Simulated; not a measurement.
Basis-set extrapolation for `C[Si](C)(N)Cl` (PBE0-D4/def2-TZVP geometry, frozen core). Multiplicity 1, RHF reference.

```json
{"": "HF", "def2-TZVPP": "-883.479535", "def2-QZVPP": "-883.508128"}
{"": "MP2 correlation", "def2-TZVPP": "-0.883708", "def2-QZVPP": "-0.951254"}
{"": "CCSD(T) correlation", "def2-TZVPP": "-0.977741", "def2-QZVPP": "not run"}
```

Energies in hartree. Use E(X) = E(∞) + A·exp(−7.88·√X) for Hartree–Fock and E(X) = E(∞) + B·X^(−2.97) for correlation, with X = 3 and 4, and add CCSD(T) minus MP2 of the smaller set to the MP2 limit.

Question: What is the CCSD(T) energy at the basis-set limit?

Answer: HF limit: -883.508128 + (-0.028593) × 0.13774 = -883.51207. MP2 limit: -0.951254 + (-0.067546) × 0.74074 = -1.00129. Higher-order term: -0.977741 − (-0.883708) = -0.09403. Total: -884.60739 hartree, 394.1 kJ/mol below CCSD(T)/def2-TZVPP.

Wall times of runs on this molecule (13 atoms): PBE0-D4/def2-TZVPP single point, 4.5 s; CCSD(T)/def2-TZVPP single point, 5.5 min. They ran on 4 threads of Arm Neoverse V1. The hosts were shared, and the program was a development build.
